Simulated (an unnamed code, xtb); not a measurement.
Relative energy of two isomers of C2H2BGa

We compare I, `[Ga][C]1=CB1`, a singlet, with II, `[Ga][B]1C=C1`, a singlet. Both are isolated molecules in the gas phase, relaxed with B3LYP-D3(BJ)/def2-SVP.

**Question.** Estimate which is lower in electronic energy at CCSD(T)/def2-TZVP, and by roughly how much.

**Answer.** The CCSD(T)/def2-TZVP calculation puts structure I lower, by 10.1 kcal/mol.

Level by level:

| level | geometry | E(II) − E(I) (kcal/mol) | departure from the last row (kcal/mol) | job, with rough time for the two |
| --- | --- | --- | --- | --- |
| GFN2-xTB | GFN2-xTB | +32.0 | +21.9 | optimisation |
| HF/STO-3G | GFN2-xTB | +17.8 | +7.7 | single point, 1.4 s |
| r2SCAN-D4/def2-SVP | GFN2-xTB | +10.7 | +0.6 | single point, 2.5 s |
| B3LYP-D3(BJ)/def2-SVP | B3LYP-D3(BJ)/def2-SVP | +10.9 | +0.8 | optimisation, 21 s |
| HF/def2-TZVP | B3LYP-D3(BJ)/def2-SVP | +10.5 | +0.4 | part of the CCSD(T) run |
| MP2/def2-TZVP | B3LYP-D3(BJ)/def2-SVP | +11.5 | +1.3 | part of the CCSD(T) run |
| CCSD(T)/def2-TZVP | B3LYP-D3(BJ)/def2-SVP | +10.1 |  | single point, 40 s |

As drawn, II has 1 B–Ga, 1 C–H in place of 1 C–Ga, 1 B–H.

None of the levels shown reverses the order. The largest departure from CCSD(T)/def2-TZVP is that of GFN2-xTB, 21.9 kcal/mol.

With harmonic frequencies from B3LYP-D3(BJ)/def2-SVP (ideal gas, rigid rotor, one conformer each, 298.15 K, 1 atm): on the last row, ΔE + ΔZPE = +11.1, ΔH = +11.1, ΔG = +11.5 kcal/mol.

The correlated steps freeze 12 core orbitals; the filled d shell of Ga is correlated, in a basis made for valence electrons. Programs: unnamed code, xtb 6.7.1; the last row on 2 threads of Arm Neoverse V2 on a shared host.
